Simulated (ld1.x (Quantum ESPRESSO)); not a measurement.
# U RRKJ: all-electron and pseudo phase curves

| Property | Result |
| --- | --- |
| Element | U (Z = 92) |
| Generator | ld1.x (Quantum ESPRESSO) 7.5 |
| Type | norm-conserving RRKJ (Kleinman–Bylander form) |
| Functional | LDA (PZ) |
| Relativity | scalar-relativistic |
| Frozen core | [Xe] 4f14 5d10 |
| Valence charge | 14 |
| Reference configuration | 5f3 6s2 6p6 6d1 7s1 7p0 (charge +1) |
| Partial waves | 6p (bound): rc 2.20 bohr; 6d (bound): rc 3.25 bohr; 5f (bound): rc 1.55 bohr; 6s (bound): rc 2.00 bohr |
| Local potential | the s channel |
| Core correction | none |

Occupied shells without a wave of their own: 7s. They enter only through the test configuration that unscreens the potential.

The phase is arctan(r·u′/u) with u = r·R(r), unwrapped; energies in Ry, scanned from -6 to 5 Ry. A pole is an energy at which the radial function vanishes at the test radius. The pseudo phase is shifted by a multiple of π to meet the all-electron one at the reference energy, and phase errors are pseudo minus all-electron; the curves can meet again beyond the range given. Levels narrower than the energy grid can be missing from the lists of poles.

Q: For each channel, where are the poles, and over which energies does the pseudopotential scatter like the atom?

A:

```csv
channel,radius (bohr),reference energy (Ry),"poles, all-electron","poles, pseudo",unbroken range about the reference energy with phases within 0.05 rad,phase error 1 Ry above the reference energy (rad)
s,3.57,-3.99,"-3.97, 0.63","-3.97, 0.29, 4.21",below -1.2,-0.000
p,3.57,-2.17,"-2.10, 1.90","-2.10, 1.74",below -0.2,-0.002
d,3.57,-0.60,"-0.11, 3.90","-0.11, 3.60",below 1.2,-0.003
f,3.57,-0.70,"-0.66, 2.22","-0.66, 2.19",the whole range,-0.007
```

The potential misses its own reference levels by up to 0.6 eV.

Phases in the d channel:

```
E (Ry)  all-electron  pseudo
 -6.00         1.450   1.450
 -5.48         1.444   1.444
 -4.96         1.436   1.436
 -4.44         1.427   1.427
 -3.92         1.416   1.416
 -3.40         1.401   1.401
 -2.88         1.382   1.382
 -2.36         1.353   1.353
 -1.84         1.303   1.303
 -1.32         1.185   1.185
 -0.80         0.357   0.356
 -0.28        -1.473  -1.474
  0.24        -1.686  -1.688
  0.76        -1.838  -1.846
  1.28        -2.204  -2.263
  1.80        -3.815  -3.972
  2.32        -4.440  -4.483
  2.84        -4.591  -4.618
  3.36        -4.663  -4.688
  3.88        -4.710  -4.739
  4.40        -4.750  -4.791
  4.92        -4.792  -4.866
```

The calculation behind this needed 4.2 s on one thread (processor not recorded).
